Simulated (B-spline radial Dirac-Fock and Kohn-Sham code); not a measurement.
## The K-LL Auger spectrum of Pa⁴⁴⁺

System: Pa⁴⁴⁺ in the configuration [Kr] 4d10 4f1.

Method: relaxed Dirac-Fock hole states (ΔSCF) with Breit and QED corrections and a finite nucleus. Computed with a radial finite-basis atomic code. The two-hole levels come from diagonalising the Coulomb interaction among the jj configurations; intensities are independent-particle Coulomb rates. Kinetic energies are from the vacuum level. Electron correlation is not included. Open outer shells are spectators and are not coupled to the holes. The rates lack the Breit term, which in heavy atoms raises K-L1L1 and K-L1L2. Labels follow the leading weight; the literature often keeps the label of the LS limit.

```
kinetic energy (eV)  J  leading jj holes (weight)  leading LS term (weight)  intensity (%)
            68007.3  0                L1L1 (1.00)                ¹S0 (1.00)           15.5
            68810.0  1                L1L2 (1.00)                ³P1 (0.65)           22.0
            68863.6  0                L1L2 (1.00)                ³P0 (1.00)            3.9
            69516.9  0                L2L2 (1.00)                ³P0 (0.66)            2.4
            72374.9  1                L1L3 (1.00)                ¹P1 (0.65)           10.9
            72482.5  2                L1L3 (1.00)                ³P2 (1.00)            3.2
            73168.9  2                L2L3 (1.00)                ¹D2 (0.67)           31.8
            73200.8  1                L2L3 (1.00)                ³P1 (1.00)            0.2
            76733.2  0                L3L3 (1.00)                ¹S0 (0.66)            1.0
            76798.1  2                L3L3 (1.00)                ³P2 (0.67)            9.2
```

The strongest line, by its leading LS label ¹D2, lies at 73168.9 eV. The mean weight of the leading component is 1.00 in jj and 0.80 in LS coupling, so jj labels describe these levels better.
